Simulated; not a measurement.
Species: Ac4+. Configuration: [Hg] 6p5. All-electron calculation, scalar-relativistic Kohn-Sham, LDA (Slater exchange, Perdew-Wang correlation), spin-polarised, spherical densities, finite nucleus; open shells are filled with parallel spins first (spin-orbit coupling, left out, can overturn this in heavy ions); Fermi nuclear charge, rms radius 5.6697 fm. Program: a radial shooting solver on a logarithmic mesh with Libxc functionals.

X-ray form factor f0, the Fourier transform of the density (f0(0) = 85):

sin(theta)/lambda (1/angstrom)  f0 (electrons)
0.05                                    84.159
0.1                                     81.806
0.15                                    78.380
0.2                                     74.407
0.25                                    70.332
0.3                                     66.433
0.4                                     59.514
0.5                                     53.637
0.6                                     48.523
0.8                                     40.169
1                                       33.847
1.25                                    27.732
1.5                                     22.937
2                                       16.786

Time and hardware: the run behind this took 0.36 s (wall time) on one thread (processor not recorded).
